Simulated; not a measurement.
Zn(NH2)(SMe) (CH5NSZn), SMILES C[S][Zn][NH2].

Geometry: ωB97X-D3(BJ)/def2-SVP. The structure was generated by enumeration; whether it is a known compound was not checked. Other conformers were not sampled.

Two levels are set side by side: PBE/def2-SVPD and PBE0/def2-SVPD. Energy differences of separate SCF runs at the same geometry; the states with an electron removed or added have multiplicity 2 and 2. Differences are taken from unrounded values.

```json
[
 {"quantity": "vertical ionisation energy (eV)", "PBE0": "8.71", "PBE": "8.36", "PBE minus PBE0": "-0.35"},
 {"quantity": "vertical singlet–triplet gap (eV)", "PBE0": "4.49", "PBE": "4.03", "PBE minus PBE0": "-0.46"}
]
```
